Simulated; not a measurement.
Kinetic energies: the exact non-interacting value of the Kohn-Sham orbitals and orbital-free approximations, as 100 (|E| - |E exact|)/|E exact|, negative where the magnitude is too small. Species: Ar3+ [Ne] 3s2 3p3; Ge2+ [Ar] 3d10 4s2; Rh4+ [Kr] 4d5; Po4+ [Hg]. All-electron calculation, non-relativistic Kohn-Sham, exchange-only LDA, spin-polarised, spherical densities, point nucleus. Program: a radial shooting solver on a logarithmic mesh with Libxc functionals. Every spin shell is full or empty, so the densities are truly spherical. Functionals are evaluated on that one density, not self-consistently.

| functional | Ar3+ | Ge2+ | Rh4+ | Po4+ |
|---|---|---|---|---|
| exact (hartree) | 521.599 | 2070.17 | 4675.53 | 20659.5 |
| Thomas-Fermi | -7.11 | -6.19 | -5.46 | -4.54 |
| TF + vW | +51.82 | +42.07 | +37.61 | +30.28 |
| TF + vW/9 | -0.57 | -0.82 | -0.68 | -0.67 |
| TF + vW/5 | +4.67 | +3.46 | +3.15 | +2.43 |
| LC94 | +0.14 | -0.06 | +0.08 | +0.03 |
| APBEK | +0.26 | +0.02 | +0.14 | +0.05 |
| Perdew 92 | -0.55 | -0.81 | -0.67 | -0.66 |
| Thakkar | -0.11 | -0.53 | -0.53 | -0.79 |
| LKT | +29.46 | +22.76 | +20.01 | +15.62 |
| PG1 | +23.79 | +18.00 | +15.76 | +12.17 |
| DePristo-Kress | +0.06 | -0.16 | -0.07 | -0.19 |
| Ernzerhof | +0.03 | -0.46 | -0.37 | -0.46 |

Cost: 4 timed runs behind this took 0.18 to 0.4 s of wall time each, on one thread (processor not recorded).
